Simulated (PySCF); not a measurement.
Species: thionyl aniline, C6H5NOS.
Structure used (PBE0-D3(BJ)/def2-SVP), in Å, numbered top down from 1:
```xyz
14
C6H5NOS angstrom
O      3.4863   -1.4381    0.1845
S      3.5941    0.0276   -0.0096
N      2.3198    0.8637   -0.1870
C      0.9830    0.5018   -0.2024
C      0.0579    1.5483   -0.3767
C     -1.3041    1.2828   -0.4066
C     -1.7630   -0.0284   -0.2642
C     -0.8520   -1.0715   -0.0905
C      0.5147   -0.8211   -0.0574
H      0.4451    2.5630   -0.4860
H     -2.0151    2.1010   -0.5423
H     -2.8349   -0.2382   -0.2887
H     -1.2115   -2.0971    0.0214
H      1.2329   -1.6296    0.0791
```

The calculation used PBE0-D3(BJ)/def2-SVP geometry optimisation, gas phase in PySCF 2.14.0.

Masses are those of the commonest isotopes; rigid-rotor values at the optimised geometry. The values belong to one conformer with, in the numbering `[O:1]=[S:2]=[N:3][c:4]1[cH:5][cH:6][cH:7][cH:8][cH:9]1`, S2–N3–C4–C5 179°.

Problem. Give the principal moments of inertia and the rotational constants in cm⁻¹.

Solution. Ia = 126.57, Ib = 583.29, Ic = 709.85 u·Å²; 505379 MHz·u·Å²/I gives 3993, 866.4 and 712.0 MHz, that is A = 0.13319, B = 0.02890, C = 0.02375 cm⁻¹.

Problem. Classify the top.

Solution. A near-prolate asymmetric top: κ = (2 × 866.4 − 3993 − 712.0)/(3993 − 712.0) = -0.91.

Problem. Is it planar, by Δ = Ic − Ia − Ib?

Solution. Planar: Δ = Ic − Ia − Ib = -0.01 u·Å². For a rigid frame Δ = −2 Σ m c², so it vanishes when all atoms lie in the ab plane; here none is more than 0.01 Å from it.

Problem. List the rotational levels J(Ka,Kc) to J = 3 (cm⁻¹).

Solution. Above 0(0,0):
J = 1: 1(0,1) 0.0526, 1(1,1) 0.1569, 1(1,0) 0.1621
J = 2: 2(0,2) 0.1578, 2(1,2) 0.2571, 2(1,1) 0.2725, 2(2,1) 0.5854, 2(2,0) 0.5856
J = 3: 3(0,3) 0.3150, 3(1,3) 0.4072, 3(1,2) 0.4381, 3(2,2) 0.7433, 3(2,1) 0.7443, 3(3,1) 1.2778, 3(3,0) 1.2778

Problem. Which lines would a microwave search look for?

Solution. The dipole components are |μa| = 2.05 D, |μb| = 0.77 D, |μc| = 0.00 D; the mirror of this Cs structure is the ab plane, so μc vanishes by symmetry (the 0.01 D computed is a residue) and there are no c-type lines. The squared components, which scale the intensities, stand as 1.00 : 0.14 (a : b). Some lines, for components of 0.1 D or more:

```tsv
type	branch	J(Ka,Kc)	MHz	lower level (cm⁻¹)
a	Q	5(1,4) ← 5(1,5)	2314	0.857
a	R	2(0,2) ← 1(0,1)	3151	0.053
b	R	1(1,1) ← 0(0,0)	4705	0.000
a	R	3(2,1) ← 2(2,0)	4757	0.586
a	R	4(1,3) ← 3(1,2)	6611	0.438
a	R	5(0,5) ← 4(0,4)	7782	0.524
a	R	5(2,4) ← 4(2,3)	7880	0.954
b	Q	2(2,0) ← 2(1,1)	9385	0.273
b	Q	3(2,2) ← 3(1,3)	10078	0.407
b	Q	3(3,0) ← 3(2,1)	15994	0.744
b	Q	4(3,2) ← 4(2,3)	16037	0.954
b	R	4(3,2) ← 3(2,1)	22318	0.744
b	R	4(3,1) ← 3(2,2)	22347	0.743
b	Q	5(4,1) ← 5(3,2)	22407	1.753
```

Problem. Estimate the classical rotational partition function at 10 K, 25 K and 50 K.

Solution. Point group Cs, symmetry number σ = 1; q = (√π/σ)·√((kT/h)³/(ABC)), k/h = 20836.6 MHz/K: 3400 at 10 K, 13400 at 25 K, 38000 at 50 K.

No frequency check. Zero-point vibration and centrifugal distortion are left out. Quadrupole hyperfine structure (14N) is left out.

The PBE0-D3(BJ)/def2-SVP geometry optimisation behind this (14 atoms in its input) took 59 s of wall time on one thread (processor not recorded).
